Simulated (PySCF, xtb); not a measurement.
Al(F)(NCO)(OH) (CHAlFNO₂), SMILES O=C=[N][Al]([OH])[F]. The values are those of a single conformer.

Harmonic wavenumbers (cm⁻¹) from GFN2-xTB (xtb 6.7.1) at its own minimum, in rising order: 40, 70, 164, 206, 216, 288, 351, 496, 514, 522, 786, 965, 1493, 2504, 3789.

### Question
What does PBE-D3(BJ)/def2-SVP (PySCF) give at its own minimum? (Estimate from the structure and the level; the computed values follow.)

### Answer
61, 88, 215, 239, 277, 327, 507, 581, 595, 603, 822, 955, 1468, 2389, 3823. Paired by order, the mean absolute difference is 56 cm⁻¹ and the zero-point energies are 17.7 and 18.5 kcal/mol.
